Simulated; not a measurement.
Input:

Input:
```yaml
crystal:
  periodic: [false, false, false]
  atoms:
    - {symbol: Ce, position_ang: [0.03012061, 0.11674394, 0.06311821]}
    - {symbol: O, position_ang: [1.18509916, -0.17020471, -1.31438552]}
    - {symbol: O, position_ang: [-1.40347359, -0.67618887, 0.85677852]}
basis:
  gaussian:
    orbitals: def2-TZVP
hamiltonian:
  xc: {name: CAM-B3LYP}
total_charge: 1
magnetization: {spin_polarized: true, initial_magnetization: 1}
```

Task: Predict the final energy.

Result: -625.25381 Eh (CAM-B3LYP/def2-TZVP). The basis has 155 functions.
